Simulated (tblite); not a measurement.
Compound: C6H15PS.
SMILES with atom numbers: `[CH3:1][CH2:2][P:3]([CH2:4][CH3:5])[CH2:6][S:7][CH3:8]` (hydrogens: H9, H10, H11 on C1; H12, H13 on C2; H14, H15 on C4; H16, H17, H18 on C5; H19, H20 on C6; H21, H22, H23 on C8)

Computed with GFN2-xTB (tblite), gas phase: L-BFGS steps from a force-field or distance-geometry start until the largest atomic force falls under 0.01 eV/Å.

Step 135: E = -714.1063 eV
```
atom  x, y, z in Å  |  force x, y, z in eV/Å
C1     -2.3013    1.9134   -0.3662    0.058  -0.034   0.007
C2     -1.0748    1.4744    0.4227   -0.020  -0.040   0.032
P3      0.1735    0.5270   -0.6059   -0.095  -0.007   0.097
C4     -0.8087   -1.0223   -0.9657   -0.024  -0.037  -0.010
C5     -1.3057   -1.8603    0.2042    0.008  -0.026  -0.014
C6      1.1944    0.0186    0.8860   -0.035  -0.009  -0.001
S7      2.3905   -1.3159    0.6005    0.055   0.070  -0.126
C8      3.6533   -0.3745   -0.3003   -0.126  -0.070  -0.203
H9     -1.9928    2.4024   -1.2861   -0.032   0.081  -0.049
H10    -2.8962    2.6114    0.2230    0.017  -0.041  -0.055
H11    -2.9274    1.0637   -0.6272   -0.011  -0.004   0.013
H12    -0.5670    2.3658    0.8068    0.064  -0.095  -0.017
H13    -1.3687    0.8561    1.2776   -0.012   0.110  -0.004
H14    -1.6631   -0.6820   -1.5616    0.062   0.030  -0.024
H15    -0.1966   -1.6428   -1.6283    0.061   0.054   0.065
H16    -0.4777   -2.3229    0.7346    0.037   0.035   0.029
H17    -1.8913   -1.2644    0.8985   -0.003   0.019   0.067
H18    -1.9488   -2.6567   -0.1667    0.011  -0.011  -0.036
H19     0.5605   -0.3374    1.6977   -0.056   0.046   0.025
H20     1.7516    0.8998    1.2161   -0.027  -0.059   0.049
H21     4.2257    0.2414    0.3833   -0.030   0.085   0.093
H22     4.3059   -1.0993   -0.7719    0.055  -0.043  -0.040
H23     3.1598    0.2316   -1.0611    0.041  -0.054   0.102
```

Step 136: E = -714.1121 eV
```
atom  x, y, z in Å  |  force x, y, z in eV/Å
C1     -2.2904    1.9017   -0.3689   -0.031  -0.011  -0.098
C2     -1.0678    1.4856    0.4380    0.007  -0.055  -0.015
P3      0.1943    0.5349   -0.5735   -0.112  -0.011   0.084
C4     -0.7750   -1.0170   -0.9579   -0.024   0.015  -0.028
C5     -1.3077   -1.8558    0.1942   -0.036  -0.014  -0.032
C6      1.1927    0.0119    0.9261   -0.025  -0.040  -0.037
S7      2.4036   -1.3056    0.6285    0.021   0.003  -0.111
C8      3.6232   -0.3695   -0.3344   -0.128  -0.063   0.006
H9     -1.9779    2.3469   -1.3160   -0.080  -0.008   0.098
H10    -2.8762    2.6383    0.1873    0.054  -0.131  -0.101
H11    -2.9284    1.0431   -0.5878    0.068   0.134   0.027
H12    -0.5697    2.3891    0.8072    0.068  -0.126   0.001
H13    -1.3612    0.8757    1.2988   -0.011   0.128   0.005
H14    -1.6147   -0.6800   -1.5761    0.074   0.042  -0.040
H15    -0.1430   -1.6369   -1.6025    0.059   0.063   0.065
H16    -0.4999   -2.3208    0.7518    0.038   0.026   0.037
H17    -1.9198   -1.2608    0.8663    0.012   0.014   0.078
H18    -1.9381   -2.6468   -0.2081    0.012  -0.044   0.003
H19     0.5538   -0.3725    1.7196   -0.081   0.057   0.043
H20     1.7339    0.8909    1.2816    0.006  -0.008   0.073
H21     4.2111    0.2576    0.3290   -0.042   0.074  -0.004
H22     4.2608   -1.1001   -0.8127    0.105  -0.055  -0.087
H23     3.0916    0.2172   -1.0804    0.046   0.013   0.034
```

**Question.** Estimate the geometry and energy of step 137. (The exact step hangs on the optimiser's Hessian estimate; all steps are aligned on step 136, rigid shifts and turns removed.)

**Answer.** E = -714.1154 eV, largest force 0.295 eV/Å
```
atom  x, y, z in Å  |  force x, y, z in eV/Å
C1     -2.2788    1.8970   -0.3739    0.040  -0.063   0.083
C2     -1.0598    1.4910    0.4408    0.021  -0.084  -0.009
P3      0.2053    0.5303   -0.5565   -0.093  -0.005   0.060
C4     -0.7574   -1.0208   -0.9456   -0.063  -0.006  -0.063
C5     -1.3216   -1.8532    0.1982    0.015  -0.001  -0.091
C6      1.1922   -0.0008    0.9447    0.010  -0.046  -0.032
S7      2.4248   -1.2976    0.6316   -0.112  -0.102  -0.044
C8      3.6115   -0.3561   -0.3600   -0.123  -0.103   0.112
H9     -1.9637    2.3475   -1.3038    0.033   0.116  -0.269
H10    -2.8792    2.6218    0.1676   -0.035   0.054   0.097
H11    -2.9081    1.0429   -0.5967   -0.040  -0.108  -0.048
H12    -0.5563    2.3986    0.7908    0.043  -0.117   0.055
H13    -1.3591    0.8924    1.3068    0.022   0.132   0.036
H14    -1.5823   -0.6848   -1.5888    0.132  -0.004   0.006
H15    -0.1094   -1.6489   -1.5671    0.028   0.084   0.056
H16    -0.5317   -2.3324    0.7717    0.005   0.054   0.002
H17    -1.9393   -1.2517    0.8569   -0.012   0.034   0.110
H18    -1.9531   -2.6309   -0.2255   -0.007  -0.083   0.033
H19     0.5514   -0.4089    1.7249   -0.073   0.049   0.036
H20     1.7173    0.8780    1.3227    0.021   0.010   0.074
H21     4.1945    0.2730    0.3035    0.052   0.119  -0.045
H22     4.2460   -1.0850   -0.8474    0.085   0.015  -0.086
H23     3.0522    0.2257   -1.0848    0.051   0.055  -0.069
```

The energy changes by -0.0033 eV. The first-order estimate −F·Δx gives -0.0129 eV and the mean of the old and new forces, exact on a quadratic surface, -0.0034 eV. The step makes an angle of 80° with the force vector and moves no atom by more than 0.050 Å.

The cost below is that of the whole relaxation. The run took 1.9 s of wall time on Intel Xeon Platinum 8488C, one thread, no GPU, shared host with 192 logical CPUs at a one-minute load of 6.5.
